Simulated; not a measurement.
The numbers below are computed, except where a source is named.
Problem. Orbital eigenvalues (eV) of the curium ion Cm3+, [Rn] 5f7, of relativity; Dirac values are averaged over j with weights 2j + 1. Spin-unpolarised spherical Kohn-Sham, BLYP, point nucleus unless stated (finite: rms radius 5.8153 fm), a radial shooting solver on a logarithmic mesh with Libxc functionals. A level marked "c x" has the speed of light scaled by that factor and shares open shells by 2j + 1; other Dirac levels either fill j = l - 1/2 first or share by 2j + 1.

shell  non-rel.
3p      -4636.8
3d      -4086.6
4s      -1289.3
4p      -1151.4
4d      -893.52
4f      -534.52
5s      -301.18
5p      -246.24
5d      -149.37
6s      -62.044
6p      -46.483
5f      -37.552

Give the values at the level "Dirac, 2j+1 shares, finite nucleus".

Solution. 
shell  Dirac, 2j+1 shares, finite nucleus  change of magnitude (%)
3p                                -5153.2                   +11.14
3d                                -4058.7                    -0.68
4s                                -1655.1                   +28.37
4p                                -1286.9                   +11.77
4d                                -882.42                    -1.24
4f                                -491.48                    -8.05
5s                                -395.31                   +31.25
5p                                -277.11                   +12.54
5d                                -144.11                    -3.52
6s                                -79.336                   +27.87
6p                                -50.554                    +8.76
5f                                -30.239                   -19.47

Run times: of two timed runs behind this, the shorter took 0.11 s of wall time and the longer 0.15 s, on one thread (processor not recorded).
